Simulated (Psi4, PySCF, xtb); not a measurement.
Interaction energy of C2H4 ··· CHF3 (SMILES C=C and FC(F)F). Monomers: optimised at B3LYP-D3(BJ) (def2-TZVP), held rigid. Orientation: lowest of the rigid-body minima from ten starts at GFN2-xTB. R is the distance of the centres of mass, along which the second monomer moves.

Computed with: RKS-B3LYP/3-21G = restricted B3LYP/3-21G, no counterpoise correction in PySCF; RHF/LANL2DZ = restricted Hartree-Fock/LANL2DZ, no counterpoise correction (PySCF); GFN1-xTB (xtb); SAPT0/jun-cc-pVDZ, frozen core (Psi4).

Interaction energies in kcal/mol; the last columns give the difference from SAPT0:

| R / Å | RKS-B3LYP/3-21G | RHF/LANL2DZ | GFN1-xTB | SAPT0/jun-cc-pVDZ | RKS-B3LYP/3-21G − SAPT0/jun-cc-pVDZ | RHF/LANL2DZ − SAPT0/jun-cc-pVDZ | GFN1-xTB − SAPT0/jun-cc-pVDZ |
|---|---|---|---|---|---|---|---|
| 3.34 | 5.78 | 10.05 | 2.84 | 6.89 | -1.12 | 3.16 | -4.05 |
| 3.51 | 1.39 | 4.66 | -0.09 | 2.77 | -1.38 | 1.89 | -2.86 |
| 3.70 | -0.99 | 1.28 | -1.49 | 0.22 | -1.21 | 1.06 | -1.71 |
| 3.91 | -2.00 | -0.57 | -1.85 | -1.14 | -0.85 | 0.57 | -0.70 |
| 4.14 | -2.24 | -1.38 | -1.63 | -1.68 | -0.55 | 0.30 | 0.05 |
| 4.30 | -2.17 | -1.56 | -1.36 | -1.74 | -0.43 | 0.18 | 0.39 |
| 4.62 | -1.78 | -1.50 | -0.85 | -1.55 | -0.23 | 0.05 | 0.70 |
| 4.94 | -1.25 | -1.25 | -0.51 | -1.24 | -0.01 | -0.02 | 0.73 |
| 5.45 | -0.58 | -0.86 | -0.25 | -0.81 | 0.23 | -0.05 | 0.56 |
| 6.10 | -0.26 | -0.52 | -0.12 | -0.48 | 0.22 | -0.04 | 0.35 |
| 7.09 | -0.13 | -0.26 | -0.05 | -0.23 | 0.11 | -0.03 | 0.19 |
| 8.42 | -0.06 | -0.12 | -0.02 | -0.11 | 0.05 | -0.02 | 0.09 |

RKS-B3LYP/3-21G is furthest from SAPT0/jun-cc-pVDZ at 3.51 (-1.38 kcal/mol, below); its mean absolute difference over the points is 0.53 kcal/mol.

RHF/LANL2DZ is furthest from SAPT0/jun-cc-pVDZ at 3.34 (3.16 kcal/mol, above); its mean absolute difference over the points is 0.61 kcal/mol.

GFN1-xTB is furthest from SAPT0/jun-cc-pVDZ at 3.34 (-4.05 kcal/mol, below); its mean absolute difference over the points is 1.03 kcal/mol.
